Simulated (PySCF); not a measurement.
## Rf¹⁰³⁺: ionisation energy

Rf¹⁰³⁺ 1s1 (2S) → Rf¹⁰⁴⁺ (bare nucleus), as a difference of total energies. Calculation: PySCF 2.14, in an even-tempered Gaussian basis (15 s from 430 bohr⁻², ratio 2.2; 7 p from 650 bohr⁻², ratio 2.4; 4 d from 1900 bohr⁻², ratio 2.4; 3 f from 2900 bohr⁻², ratio 2.4; 3 g from 4400 bohr⁻², ratio 2.4); the non-relativistic Hamiltonian (point nucleus). The calculations carry no spin-orbit coupling.

| method | ionisation energy (eV) | difference from reference (eV) |
| --- | --- | --- |
| UHF | 147159.1 | -29982.9 |
| LDA | 147035.6 | -30106.4 |
| PBE | 147140.7 | -30001.3 |
| PBE0 | 147145.4 | -29996.6 |
| r2SCAN | 147159.1 | -29982.9 |
| B3LYP | 147144.0 | -29998.0 |
| B97-3 | 147151.2 | -29990.8 |

Reference: 177142 ± 9 eV (theoretical estimate listed by NIST; NIST Atomic Spectra Database, ionization energies).

The gap to the reference is mostly relativistic.
